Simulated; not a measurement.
One change: `CCB(Cl)Br` becomes `ClBBr`.

PBE0-D4/def2-TZVP geometries, multiplicity 1. Each molecule was computed in one conformer, which needn't be the lowest.

Scalar relativity is left out up to krypton.

| property | `CCB(Cl)Br` |
| --- | --- |
| HOMO energy (PBE0/def2-TZVPP) / eV | -8.33 |
| HOMO–LUMO gap (PBE0/def2-TZVPP) / eV | 6.99 |
| LUMO energy (B3LYP/def2-TZVPP) / eV | -1.51 |
| LUMO energy (PBE/def2-TZVPP) / eV | -2.27 |
| HOMO–LUMO gap (PBE/def2-TZVPP) / eV | 4.76 |
| HOMO energy (PBE/def2-TZVPP) / eV | -7.03 |

(1) What does the change do to each property? (Best estimate.)

Results:

(1) Computed: 
```json
{"property": "HOMO energy (PBE0/def2-TZVPP) / eV", "`ClBBr`": "-8.65", "shift": "-0.32"}
{"property": "HOMO–LUMO gap (PBE0/def2-TZVPP) / eV", "`ClBBr`": "6.76", "shift": "-0.23"}
{"property": "LUMO energy (B3LYP/def2-TZVPP) / eV", "`ClBBr`": "-2.06", "shift": "-0.55"}
{"property": "LUMO energy (PBE/def2-TZVPP) / eV", "`ClBBr`": "-2.82", "shift": "-0.55"}
{"property": "HOMO–LUMO gap (PBE/def2-TZVPP) / eV", "`ClBBr`": "4.53", "shift": "-0.23"}
{"property": "HOMO energy (PBE/def2-TZVPP) / eV", "`ClBBr`": "-7.35", "shift": "-0.32"}
```

With PBE0 the HOMO falls by 0.32 eV and the LUMO falls by 0.55 eV, so the gap narrows by about 0.23 eV. PBE moves the HOMO by -0.32 eV and ωB97M-V by -0.31 eV. The zero-point energy changes by -149.6 kJ/mol with -18 modes.

B3LYP here is the variant with VWN-RPA as its local correlation; programs differ in this.

Spin–orbit coupling is left out; it splits and shifts lone-pair levels of the heavy atoms by tenths of an eV.

Positive LUMOs are unbound, so they and the gaps depend on the basis.

Wall-clock times of runs on species here (4 to 10 atoms): PBE0-D4/def2-TZVPP single point (2 runs), 1.5 to 4 s each; B97M-V/def2-TZVPP single point (2 runs), 4 to 11 s each; wB97M-V/def2-TZVPP single point (2 runs), 5 to 13 s each; PBE0-D4/def2-TZVP relaxation (2 runs), 11 to 33 s each; PBE0-D4/def2-TZVP vibrational analysis (2 runs), 21 s to 2.9 min each. They ran on 2 to 4 threads (processor not recorded). The program was a development build.
